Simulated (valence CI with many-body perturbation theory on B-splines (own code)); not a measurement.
**E1 transitions of Cn⁹⁹⁺**

Computed by valence CI with perturbative core correlation (CI+MBPT): three valence electrons over a frozen Dirac-Fock core [Ne], radial functions for each j: 11 s, 11 p, 9 d, 7 f, 5 g, 2 h, 1 i, with the one-electron correlation potential Σ1 (screened to all orders), the two-electron term Σ2, the three-electron term Σ3, Breit, model QED; selected single and double excitations, second order for the rest (own B-spline code, finite nucleus).

The last digits are not significant, and no measured levels were compared; by estimate large intervals hold to a few tenths of a per cent, small ones and those within an open d or f shell to about a per cent. The start configuration was taken from a lighter ion of the sequence.

Lines 151 to 200 of 242 in falling wavelength, among levels below 7952.6 eV, chosen from the strongest by gf and those to the six lowest levels. Wavelengths and rates use the calculated energies. Electric multipoles are in the length gauge, E1 and E2 with the static RPA response of the core. Weak lines are less certain than strong ones. Lines between different terms over intervals too small for the method are left out, as are lines whose strength nearly cancels. The highest levels of a list are the least certain.

Levels are named by their leading jj configuration (3d3/2^4 stands for four electrons in 3d with j = 3/2), which in mixed levels can hold well under half, so a name can repeat and another be missing. Letters in brackets count levels of one name in rising energy.

```csv
λ vac (nm),Upper,Lower,A (s⁻¹),S (a.u.)
0.3639,(3p1/2 3p3/2 3d3/2) J=1/2 [b],(3p1/2^2 3p3/2) J=3/2,1.00e+14,4.78e-03
0.3637,(3s 3p3/2 3d3/2) J=5/2 [b],(3s 3p1/2 3p3/2) J=5/2,1.45e+14,2.07e-02
0.3635,(3s 3p1/2 3d3/2) J=1/2,(3s 3p1/2^2) J=1/2,1.53e+14,7.27e-03
0.3633,(3s 3d3/2 3d5/2) J=5/2 [b],(3s 3p1/2 3d5/2) J=3/2,8.03e+13,1.14e-02
0.3632,(3p1/2 3d3/2^2) J=1/2,(3p1/2^2 3d3/2) J=3/2,1.17e+14,5.52e-03
0.3631,(3s 3d3/2 3d5/2) J=5/2 [a],(3s 3p1/2 3d5/2) J=5/2 [a],1.10e+14,1.56e-02
0.3630,(3s 3d3/2^2) J=1/2,(3s 3p1/2 3d3/2) J=3/2 [b],2.01e+14,9.50e-03
0.3629,(3s 3d3/2 3d5/2) J=7/2 [b],(3s 3p1/2 3d5/2) J=5/2 [b],1.64e+14,3.10e-02
0.3629,(3s 3d3/2 3d5/2) J=5/2 [b],(3s 3p1/2 3d5/2) J=5/2 [b],1.15e+14,1.63e-02
0.3628,(3p1/2 3d3/2^2) J=3/2,(3p1/2^2 3d3/2) J=3/2,2.30e+14,2.17e-02
0.3625,(3s 3p3/2 3d3/2) J=1/2 [a],(3s 3p1/2 3p3/2) J=3/2 [a],1.15e+14,5.42e-03
0.3623,(3s 3d3/2 3d5/2) J=9/2,(3s 3p1/2 3d5/2) J=7/2,2.08e+14,4.88e-02
0.3622,(3p1/2 3p3/2 3d5/2) J=3/2 [b],(3s 3p1/2 3d5/2) J=5/2 [a],2.17e+13,2.04e-03
0.3621,(3s 3p3/2 3d3/2) J=3/2 [a],(3s 3p1/2 3p3/2) J=3/2 [a],2.11e+14,1.98e-02
0.3618,(3s 3d3/2 3d5/2) J=3/2 [a],(3s 3p1/2 3d5/2) J=5/2 [a],1.16e+14,1.09e-02
0.3618,(3s 3d3/2 3d5/2) J=7/2 [a],(3s 3p1/2 3d5/2) J=5/2 [a],3.94e+13,7.36e-03
0.3617,(3s 3d3/2 3d5/2) J=3/2 [b],(3s 3p1/2 3d5/2) J=3/2,1.45e+14,1.35e-02
0.3613,(3s 3p3/2 3d3/2) J=3/2 [b],(3s 3p1/2 3p3/2) J=3/2 [b],1.63e+14,1.52e-02
0.3613,(3s 3d3/2 3d5/2) J=3/2 [b],(3s 3p1/2 3d5/2) J=5/2 [b],8.34e+13,7.77e-03
0.3612,(3s 3d3/2^2) J=3/2,(3s 3p1/2 3d3/2) J=3/2 [a],1.40e+14,1.30e-02
0.3611,(3p1/2 3p3/2^2) J=1/2,(3s 3p1/2 3p3/2) J=3/2 [a],5.88e+11,2.73e-05
0.3609,(3s 3d3/2 3d5/2) J=7/2 [b],(3s 3p1/2 3d5/2) J=7/2,3.29e+13,6.10e-03
0.3609,(3s 3d3/2 3d5/2) J=5/2 [b],(3s 3p1/2 3d5/2) J=7/2,1.32e+13,1.84e-03
0.3608,(3s 3p1/2 3d3/2) J=3/2 [b],(3s 3p1/2^2) J=1/2,2.86e+14,2.65e-02
0.3608,(3p1/2 3p3/2 3d3/2) J=3/2 [b],(3p1/2^2 3p3/2) J=3/2,1.39e+14,1.29e-02
0.3607,(3s 3p3/2 3d3/2) J=1/2 [b],(3s 3p1/2 3p3/2) J=1/2,1.87e+14,8.65e-03
0.3606,(3s^2 3d3/2) J=3/2,(3s^2 3p1/2) J=1/2,2.87e+14,2.66e-02
0.3603,(3s 3p3/2 3d3/2) J=5/2 [b],(3s 3p1/2 3p3/2) J=3/2 [a],2.76e+13,3.82e-03
0.3603,(3s 3d3/2^2) J=1/2,(3s 3p1/2 3d3/2) J=1/2,1.81e+14,8.38e-03
0.3602,(3s 3d3/2 3d5/2) J=1/2,(3s 3p1/2 3d5/2) J=3/2,2.42e+14,1.12e-02
0.3595,(3s 3p3/2 3d3/2) J=5/2 [c],(3s 3p1/2 3p3/2) J=3/2 [b],3.05e+13,4.19e-03
0.3588,(3s 3p3/2 3d3/2) J=3/2 [b],(3s 3p1/2 3p3/2) J=5/2,2.66e+09,2.42e-07
0.3582,(3s 3d3/2^2) J=5/2,(3p1/2^2 3p3/2) J=3/2,8.82e+12,1.20e-03
0.3580,(3s 3d3/2 3d5/2) J=5/2 [b],(3s 3p1/2 3d5/2) J=5/2 [a],2.00e+13,2.71e-03
0.3579,(3s 3d3/2^2) J=5/2,(3s 3p1/2 3d3/2) J=5/2,1.03e+14,1.40e-02
0.3578,(3s 3p3/2 3d3/2) J=1/2 [b],(3s 3p1/2 3p3/2) J=3/2 [b],2.20e+12,9.96e-05
0.3570,(3s 3p3/2 3d3/2) J=5/2 [c],(3s 3p1/2 3p3/2) J=5/2,4.73e+13,6.37e-03
0.3568,(3p1/2 3p3/2 3d3/2) J=3/2 [b],(3s 3p1/2 3d3/2) J=3/2 [a],2.87e+13,2.57e-03
0.3555,(3s 3p3/2 3d3/2) J=3/2 [b],(3s 3p1/2 3p3/2) J=3/2 [a],7.35e+12,6.52e-04
0.3542,(3s 3d3/2^2) J=5/2,(3s 3p1/2 3d3/2) J=3/2 [a],5.75e+12,7.57e-04
0.3537,(3s 3p3/2 3d3/2) J=5/2 [c],(3s 3p1/2 3p3/2) J=3/2 [a],2.34e+12,3.07e-04
0.3521,(3s 3p3/2 3d3/2) J=1/2 [b],(3s 3p1/2 3p3/2) J=3/2 [a],1.35e+11,5.83e-06
0.3169,(3s 3p3/2 3d5/2) J=5/2 [a],(3s 3p1/2 3p3/2) J=3/2 [b],3.19e+11,3.01e-05
0.3150,(3s 3p3/2 3d5/2) J=3/2 [a],(3s 3p1/2 3p3/2) J=3/2 [b],6.31e+11,3.89e-05
0.3149,(3s 3p3/2 3d5/2) J=5/2 [a],(3s 3p1/2 3p3/2) J=5/2,8.83e+11,8.16e-05
0.3139,(3s 3p3/2 3d5/2) J=7/2 [a],(3s 3p1/2 3p3/2) J=5/2,5.34e+11,6.53e-05
0.3133,(3s 3p1/2 3d5/2) J=3/2,(3s 3p1/2^2) J=1/2,2.28e+12,1.39e-04
0.3131,(3s 3p3/2 3d5/2) J=3/2 [a],(3s 3p1/2 3p3/2) J=5/2,1.27e+10,7.72e-07
0.3123,(3s 3p3/2 3d5/2) J=5/2 [a],(3s 3p1/2 3p3/2) J=3/2 [a],6.06e+09,5.47e-07
0.3121,(3s 3p3/2 3d5/2) J=1/2,(3s 3p1/2 3p3/2) J=3/2 [b],5.69e+11,1.71e-05
```

Cost: the run behind this took 1.9 min on one thread of Arm Neoverse V1. The host was shared, so the time is rough.
